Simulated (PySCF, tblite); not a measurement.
Isomers of C5H6ClNSi, one GFN2-xTB conformer each. Single-point energies are computed at PBE0/pcSseg-1 (PySCF, gas phase, no added dispersion term), electronic only.

```
                    SMILES  GFN2-xTB relative energy (kJ/mol)
        [SiH3]c1ccc(Cl)cn1                                0.0
   N#CCC1=C[SiH2][C@@H]1Cl                              213.6
N#C[C@@]1([SiH3])C=C(Cl)C1                              179.1
[H]/N=C\C(=C)[Si@H](Cl)C#C                              239.6
```

Conformers: `[N:1]#[C:2][CH2:3][C:4]1=[CH:5][SiH2:6][C@@H:7]1[Cl:8]` with C2–C3–C4–C5 -109°; `[H]/[N:8]=[CH:7]\[C:5]([Si@@H:3]([C:2]#[CH:1])[Cl:4])=[CH2:6]` with C2–Si3–C5–C6 5°, Si3–C5–C7–N8 -142°.

Problem. What does PBE0/pcSseg-1 give for the same structures?

Solution. 
| SMILES | PBE0/pcSseg-1 E (Eh) | PBE0/pcSseg-1 (kJ/mol) | GFN2-xTB (kJ/mol) | point group |
| --- | --- | --- | --- | --- |
| [SiH3]c1ccc(Cl)cn1 | -997.94230 | 0.0 | 0.0 | – |
| [H]/N=C\C(=C)[Si@H](Cl)C#C | -997.90061 | 109.5 | 239.6 | C1 |
| N#CCC1=C[SiH2][C@@H]1Cl | -997.89633 | 120.7 | 213.6 | C1 |
| N#C[C@@]1([SiH3])C=C(Cl)C1 | -997.87854 | 167.4 | 179.1 | – |

Both levels put the same isomer lowest; measured from each level's own lowest isomer, the values differ by up to 130.1 kJ/mol ([H]/N=C\C(=C)[Si@H](Cl)C#C: 239.6 against 109.5). As drawn, the lowest has an aromatic ring, which the highest lacks; the highest has a four-membered ring, a C≡N group and a C=C bond outside aromatic rings, which the lowest lacks.

Problem. Which frontier levels, dipoles and rotational constants go with these structures?

Solution. 
```json
{"SMILES": "[SiH3]c1ccc(Cl)cn1", "HOMO (eV, PBE0/pcSseg-1)": "-7.55", "LUMO (eV)": "-1.35", "dipole (D)": "1.76", "A, B, C (MHz)": "5556, 678.2, 608.7"}
{"SMILES": "[H]/N=C\\C(=C)[Si@H](Cl)C#C", "HOMO (eV, PBE0/pcSseg-1)": "-7.53", "LUMO (eV)": "-1.64", "dipole (D)": "3.53", "A, B, C (MHz)": "1879, 1019, 709.7"}
{"SMILES": "N#CCC1=C[SiH2][C@@H]1Cl", "HOMO (eV, PBE0/pcSseg-1)": "-8.03", "LUMO (eV)": "-1.09", "dipole (D)": "3.80", "A, B, C (MHz)": "1939, 1052, 794.9"}
{"SMILES": "N#C[C@@]1([SiH3])C=C(Cl)C1", "HOMO (eV, PBE0/pcSseg-1)": "-7.70", "LUMO (eV)": "-0.67", "dipole (D)": "3.46", "A, B, C (MHz)": "2507, 844.6, 702.2"}
```

Problem. What happens when harmonic zero-point energies from GFN2-xTB frequencies are added?

Solution. 
```
                    SMILES  ZPE (kJ/mol)  electronic (kJ/mol)  with ZPE (kJ/mol)
        [SiH3]c1ccc(Cl)cn1         235.4                  0.0                0.0
[H]/N=C\C(=C)[Si@H](Cl)C#C         238.9                109.5              113.0
   N#CCC1=C[SiH2][C@@H]1Cl         238.5                120.7              123.7
N#C[C@@]1([SiH3])C=C(Cl)C1         232.8                167.4              164.8
```

The zero-point energies span 6.1 kJ/mol. The order is unchanged.

Wall times with 14 atoms in the input: PBE0/pcSseg-1 NMR shielding in PySCF (4 runs), 31 to 62 s each. They ran on one thread of various Arm Neoverse and Intel Xeon processors. The hosts were shared with other jobs, which can slow a run.
